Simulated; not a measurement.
Reactions of H₅NSi (`N[SiH3]`).

Program: an electronic-structure code. Geometries: PBE0-D4/def2-TZVP. ΔE: electronic, gas phase. CCSD(T)/CBS adds triple-zeta CCSD(T) − MP2 to the extrapolated MP2 energy (def2 sets, frozen cores). Small cases extrapolate CCSD(T) itself. DFT in def2-TZVPP. B3LYP here is the variant with VWN-RPA as its local correlation; programs differ in this. Open shells (•) are unrestricted, without spin–orbit coupling. Spin–orbit coupling would lower the free atoms: a little for Si. Elements past krypton have def2 core potentials. For Sn outer-core shells are correlated without core-valence functions, so the limit isn't a true one: a few kJ/mol of doubt a bond, and 10 to 20 or more in all where bonds break to atoms. Each species was taken in one conformer, which may not be the lowest.

| reaction | CCSD(T)/CBS(def2) (eV) |
| --- | --- |
| `N[SiH3]` → H• + `N[SiH2]`• | 4.18 |
| `N[SiH3]` + `N[SiH](F)[O][SnH3]` → `N[SiH2]O[SiH](N)F` + `[SnH4]` | ? |
| `N[SiH3]` + `F[C](F)F`• → `[NH][SiH3]`• + `FC(F)F` | 0.19 |
| `N[SiH3]` + `N1[SiH2]P1` → `[SiH3]N1[SiH2]P1` + NH₃ | -0.34 |
| `N[SiH3]` → NH₃ + `[SiH2]` | 2.90 |
| `N[SiH3]` + `[SiH3]`• → `N[SiH2]`• + SiH₄ | -0.04 |
| `N[SiH3]` → 5 H• + N• + Si• | 22.50 |
| `N[SiH3]` → H₂ + `N[SiH]` | ? |

(1) Fill in the missing values. (Best estimate.)

Largest T1 diagnostic: 0.015, for `N[SiH2]`•.

Extrapolated directly: `N[SiH3]` → NH₃ + `[SiH2]`; `N[SiH3]` → 5 H• + N• + Si•; `N[SiH3]` → H₂ + `N[SiH]`.

## Answers

(1) The calculation gave: `N[SiH3]` + `N[SiH](F)[O][SnH3]` → `N[SiH2]O[SiH](N)F` + `[SnH4]`: -0.89 eV; `N[SiH3]` → H₂ + `N[SiH]`: +1.80 eV.

Wall times of runs on species here (2 to 13 atoms): PBE0-D4/def2-TZVPP single point (16 runs), 0.05 to 6 s each on 2 to 4 threads, plus one NVIDIA H100 GPU for one of the runs; PBE0-D4/def2-TZVP vibrational analysis (14 runs), 0.15 s to 3.1 min each on 2 to 4 threads. They ran on various AMD EPYC, Arm Neoverse and Intel Xeon processors (where recorded). Some hosts and some GPUs were shared, so the times are rough. The program was a development build.
